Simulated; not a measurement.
Species: the indium ion In3+. Configuration: [Ar] 3d10 4s2 4p5 4d10 4f1 (not the ground configuration). Calculated with a radial shooting solver on a logarithmic mesh with Libxc functionals: Dirac Kohn-Sham, LDA (Slater exchange, Perdew-Wang correlation), spin-unpolarised, spherical densities, finite nucleus; open shells fill j = l - 1/2 first; Fermi nuclear charge, rms radius 4.6156 fm.

Normalised radial functions P(r) = r R(r) (large component), r in bohr:

```
   r/bohr * 4s1/2, o 4d3/2 (the largest magnitude, 1.09, reaches the edge; | marks zero, & curves that meet)
 0.004534                             o   *
 0.007097                             o     *
  0.01111                             o      *
  0.01739                             o      *
  0.02721                             o   *
  0.04259                           * |o
  0.06666                   *         |   o
   0.1043                   *         |       o
   0.1633                             |   *       o
   0.2536                             |           o     *
   0.3969                             o  *
   0.6212  *       o                  |
   0.9722  * o                        |
    1.522             o       *       |
    2.382                        o   *|
    3.728                            o*
    5.835                             &
    9.133                             &
```

4s1/2: eigenvalue -160.27 eV, 3 radial nodes at r = 0.0373, 0.149, 0.414 bohr, <r> = 0.842 bohr, 90 % of the charge inside 1.22 bohr. 4d3/2: eigenvalue -58.181 eV, 1 radial node at r = 0.398 bohr, <r> = 1.10 bohr, 90 % of the charge inside 1.69 bohr.

Timing: the run behind this needed 0.17 s on one thread (processor not recorded).
